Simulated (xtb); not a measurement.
C2H3ClF2Si, SMILES F[SiH](F)/C=C\Cl. All values are semi-empirical tight-binding results from xtb (GFN2-xTB unless named), good for trends rather than for accurate numbers. Coordinates come from a GFN2-xTB optimisation. The structure was generated by enumeration; whether it is a known compound was not checked. The values are those of a single conformer.

Optimised geometry:

```xyz
9

F      2.0395    -1.5418    -0.4066
Si     1.0718    -0.2976    -0.1371
F      1.1656     0.5066    -1.5161
C     -0.6533    -0.9918     0.0927
C     -1.7105    -0.2952     0.4830
Cl    -1.6355     1.3788     0.8453
H      1.6439     0.5205     0.9018
H     -0.8082    -2.0441    -0.1047
H     -2.7006    -0.7109     0.6019
```
Charge 0, spin multiplicity 1.

```
Property                                          Value
----------------------------------------  -------------
orbital gap                                     4.10 eV
dipole moment                                    2.40 D
zero-point energy                         29.0 kcal/mol
G − E(el) at 298.15 K (modified RRHO)      8.4 kcal/mol
static polarisability (D4 model)             72.4 bohr³
solvation energy, GFN2-xTB/ALPB(water)    -0.9 kcal/mol
solvation energy, GFN2-xTB/ALPB(benzene)  -3.1 kcal/mol
```

Computed atomic charges and the Wiberg bond orders between heavy atoms:
charges (e) F1 -0.26, Si2 0.63, F3 -0.25, C4 -0.14, C5 0.05, Cl6 -0.14, H7 -0.03, H8 0.07, H9 0.07. Bond orders F1–Si2 1.09, Si2–F3 1.11, Si2–C4 0.89, C4–C5 1.92, C5–Cl6 1.01.
